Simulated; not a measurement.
Consider the ligand exchange at a B–N bond: `CNBO` + `CCO` → `CCOBO` + CH₃NH₂.

Isolated molecules relaxed with PBE0-D4/def2-TZVP; ΔE leaves out vibrations. CCSD(T)/CBS adds triple-zeta CCSD(T) − MP2 to the extrapolated MP2 energy (def2 sets, frozen cores). DFT in def2-TZVPP. Each species was taken in one conformer, which may not be the lowest.

Q: Is it downhill or uphill in electronic energy at CCSD(T)/CBS, and by how much? (Estimate.)

A: Computed: Downhill: ΔE = -19.0 kJ/mol.

Q: What do these levels give: PBE-D4, PBE0-D4, B2PLYP, r2SCAN, PBE0, SCS-MP2/def2-TZVPP? (Estimate.)

A: the program gave: PBE-D4 -14.4, PBE0-D4 -15.1, B2PLYP -19.7, r2SCAN -17.9, PBE0 -14.8, SCS-MP2/def2-TZVPP -20.3 kJ/mol.

Largest T1 diagnostic among the species: 0.012.

In def2-TZVPP, CCSD(T) changes the Hartree–Fock value by +5.5 kJ/mol (the triples alone add +0.2 kJ/mol) and MP2 changes it by +6.7 kJ/mol.

Wall times of runs on species here: PBE0-D4/def2-TZVP vibrational analysis (3 runs), 25 to 63 s each. They ran on 2 threads of AMD EPYC 9B45 (where recorded). Some shared hosts; development build.
